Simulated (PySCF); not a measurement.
Compound: C6H9ClNP.
Numbering: `[CH3:1][CH:2]([CH3:3])[n:4]1[cH:5][p:6][cH:7][c:8]1[Cl:9]`

Structure used (GFN2-xTB), in Å, numbered top down from 1:
```xyz
18
C6H9ClNP angstrom
C     -1.6136    0.0407   -1.0915
C     -0.7123   -0.5214    0.0068
C     -1.3189   -0.3272    1.3956
N      0.6033    0.0914   -0.0585
C      0.8160    1.4202    0.1138
P      2.4548    1.9064   -0.0086
C      2.8736    0.2256   -0.3086
C      1.7662   -0.5670   -0.2951
Cl     1.7696   -2.2703   -0.5496
H     -1.7998    1.1007   -0.9381
H     -1.1477   -0.0915   -2.0654
H     -2.5665   -0.4818   -1.0880
H     -0.5674   -1.5921   -0.1689
H     -1.4959    0.7258    1.5997
H     -2.2662   -0.8557    1.4599
H     -0.6490   -0.7196    2.1573
H     -0.0226    2.0624    0.3089
H      3.8678   -0.1404   -0.4814
```

Definitions: NICS(0) = −σiso at the ring centroid; NICS(1) = −σiso and NICS(1)zz = −σzz at ±1 Å along the ring normal z. Level: GIAO PBE0/pcSseg-1 (PySCF, non-relativistic, gas phase) on the GFN2-xTB geometry, one conformer.

Ring bond lengths (Å), with Mayer bond orders in brackets: N4–C5 1.357 (1.20), C5–P6 1.714 (1.45), P6–C7 1.758 (1.22), C7–C8 1.362 (1.45), C8–N4 1.357 (1.11).

**Question.** Give the NICS values of each ring in ppm.

**Answer.** 
```csv
ring,type,NICS(0),"NICS(1), two faces","NICS(1)zz, two faces",rms pucker (Å),"centre to ring atoms, mean (Å)"
N4–C5–P6–C7–C8,5-membered ring with N and P; formal bonds all aromatic,-12.9,-10.7 / -10.7,-25.8 / -25.8,0.00,1.28
```

**Question.** What can be read from them?

**Answer.** 
- N4–C5–P6–C7–C8: mean NICS(1)zz -25.8 ppm, shielded.

**Question.** And the bond-length index? HOMA = 1 − mean of α(R − Ropt)² over the ring bonds, with Krygowski's 1993 parameters (CC: Ropt 1.388 Å, α 257.7 Å⁻²; CN: Ropt 1.334 Å, α 93.52 Å⁻²; CP: Ropt 1.698 Å, α 118.91 Å⁻²).

**Answer.** 
- N4–C5–P6–C7–C8: HOMA 0.85; the largest term is that of P6–C7, α(R − Ropt)² = 0.43.

**Question.** What is the mean of the two in-plane components of NICS at the first NICS(1) probe listed for ring N4–C5–P6–C7–C8, 1 Å off the ring?

**Answer.** The isotropic value is a third of the trace: (3 × -10.7 − (-25.8))/2 = -3.1 ppm.

The PBE0/pcSseg-1 NMR shielding run behind this (18 atoms in its input) took 2.1 min of wall time on one thread of Intel Xeon Platinum 8488C, with a peak memory of 1 GiB. The host was shared, so the time is rough.
